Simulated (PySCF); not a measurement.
Isomers of C8H7NO.

All values: PBE0/pcSseg-1 (PySCF) at GFN2-xTB geometries, gas phase, one conformer each.

Task: Rank by HOMO energy, highest first.
A. `[cH:1]1[cH:2][o:3][c:4](-[n:5]2[cH:6][cH:7][cH:8][cH:9]2)[cH:10]1` with O3–C4–N5–C6 0°
B. `[CH3:1][C:2]#[C:3]/[CH:4]=[C:5](\[CH:6]=[O:7])[CH2:8][C:9]#[N:10]` with C4–C5–C6–O7 -178°, C4–C5–C8–C9 40°
C. `C#Cc1cc[n+]([O-])c(C)c1`
D. `Cc1ccc2oncc2c1`
E. `[OH:1][c:2]1[cH:3][cH:4][n:5]2[cH:6][cH:7][cH:8][c:9]2[cH:10]1` with H–O1–C2–C3 180°

Result: E (-5.27 eV), A (-6.03 eV), C (-6.30 eV), D (-7.12 eV), B (-7.54 eV).

Task: Rank by dipole moment, highest first.
A. `[CH:1]#[C:2]/[CH:3]=[C:4](\[C:5]#[CH:6])[NH:7][C:8]([CH3:9])=[O:10]` with C3–C4–N7–C8 0°, C4–N7–C8–C9 180°
B. `[CH3:1][C:2]#[C:3]/[CH:4]=[C:5](\[CH:6]=[O:7])[CH2:8][C:9]#[N:10]` with C4–C5–C6–O7 -178°, C4–C5–C8–C9 40°
C. `[OH:1][c:2]1[cH:3][cH:4][n:5]2[cH:6][cH:7][cH:8][c:9]2[cH:10]1` with H–O1–C2–C3 180°
D. `[cH:1]1[cH:2][o:3][c:4](-[n:5]2[cH:6][cH:7][cH:8][cH:9]2)[cH:10]1` with O3–C4–N5–C6 0°
E. `C#Cc1cc[n+]([O-])c(C)c1`
F. `Cc1ccc2oncc2c1`

Result: B (5.05 D), A (4.14 D), F (3.65 D), E (2.85 D), D (1.38 D), C (0.53 D).

Task: Rank by the lowest IAO charge on any atom, lowest value first.
A. `[CH:1]#[C:2]/[CH:3]=[C:4](\[C:5]#[CH:6])[NH:7][C:8]([CH3:9])=[O:10]` with C3–C4–N7–C8 0°, C4–N7–C8–C9 180°
B. `C#CC1=CC(C)=[N+]([O-])C=C1`
C. `[CH3:1][C:2]#[C:3]/[CH:4]=[C:5](\[CH:6]=[O:7])[CH2:8][C:9]#[N:10]` with C4–C5–C6–O7 -178°, C4–C5–C8–C9 40°
D. `[cH:1]1[cH:2][o:3][c:4](-[n:5]2[cH:6][cH:7][cH:8][cH:9]2)[cH:10]1` with O3–C4–N5–C6 0°

Result: B (-0.515 e), A (-0.483 e), C (-0.439 e), D (-0.258 e).

All values together:

```csv
SMILES,μ (D),HOMO (eV),LUMO (eV),lowest IAO charge (e),highest IAO charge (e),lowest Hirshfeld charge (e),highest Hirshfeld charge (e)
c1coc(-n2cccc2)c1,1.38,-6.03,-0.37,-0.258 (C),+0.261 (C),-0.105 (C),+0.114 (C)
C#Cc1cc[n+]([O-])c(C)c1,2.85,-6.30,-1.71,-0.515 (O),+0.283 (N),-0.273 (O),+0.121 (N)
Oc1ccn2cccc2c1,0.53,-5.27,-0.65,-0.477 (O),+0.365 (H),-0.188 (O),+0.182 (H)
C#C/C=C(\C#C)NC(C)=O,4.14,-6.41,-1.56,-0.483 (C),+0.442 (C),-0.251 (O),+0.189 (C)
Cc1ccc2oncc2c1,3.65,-7.12,-1.28,-0.424 (C),+0.181 (C/H),-0.115 (C),+0.074 (H)
CC#C/C=C(\C=O)CC#N,5.05,-7.54,-2.63,-0.439 (C),+0.240 (C),-0.229 (N),+0.114 (C)
```

Conformers: `[cH:1]1[cH:2][o:3][c:4](-[n:5]2[cH:6][cH:7][cH:8][cH:9]2)[cH:10]1` with O3–C4–N5–C6 0°; `[OH:1][c:2]1[cH:3][cH:4][n:5]2[cH:6][cH:7][cH:8][c:9]2[cH:10]1` with H–O1–C2–C3 180°; `[CH:1]#[C:2]/[CH:3]=[C:4](\[C:5]#[CH:6])[NH:7][C:8]([CH3:9])=[O:10]` with C3–C4–N7–C8 0°, C4–N7–C8–C9 180°; `[CH3:1][C:2]#[C:3]/[CH:4]=[C:5](\[CH:6]=[O:7])[CH2:8][C:9]#[N:10]` with C4–C5–C6–O7 -178°, C4–C5–C8–C9 40°.

Time and hardware: 6 timed runs behind this (PBE0/pcSseg-1 NMR shielding; inputs of 17 atoms) took 60 s to 4.3 min of wall time each (median 76 s), on one thread of various AMD EPYC, Arm Neoverse and Intel Xeon processors (where recorded). Some hosts were shared, so the times are rough.
